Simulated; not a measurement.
Values are calculated unless marked as measured or tabulated.
Species: Np69+. Configuration: [Ar] 3d6.

Code: a radial shooting solver on a logarithmic mesh with Libxc functionals. Model: non-relativistic Kohn-Sham, LDA (Slater exchange, Perdew-Wang correlation), spin-unpolarised, spherical densities, point nucleus; relativity is left out, which matters for an element this heavy.

Energy parts (eV):
total: -583710.43
kinetic: 583640.33
electron-nucleus: -1233775.91
Hartree: 72988.25
exchange-correlation: -6563.10

Orbitals (lengths in bohr, moments of r in powers of bohr; r(max) is where P^2 peaks; r(90%) holds 90 % of the orbital's charge):
| orbital | occ. | eigenvalue (eV) | r(90%) | r(max) | <r^4> | <1/r> |
|---|---|---|---|---|---|---|
| 1s | 2 | -107669.0 | 0.0289 | 0.01080 | 3.140e-07 | 92.41 |
| 2s | 2 | -22701.32 | 0.103 | 0.05827 | 0.00004772 | 22.04 |
| 2p | 6 | -22169.90 | 0.0918 | 0.04506 | 0.00002945 | 22.07 |
| 3s | 2 | -8884.482 | 0.234 | 0.1538 | 0.001292 | 9.085 |
| 3p | 6 | -8650.089 | 0.226 | 0.1436 | 0.001094 | 9.047 |
| 3d | 6 | -8242.817 | 0.200 | 0.1109 | 0.0006588 | 8.962 |

The highest occupied level is 3d at -8242.8 eV. The electron density at the nucleus is 5.776e+05 e/bohr^3. The density falls to 0.001 e/bohr^3 at r = 0.50 bohr.

Cost: the calculation behind this needed 0.04 s of wall time on one thread (processor not recorded).
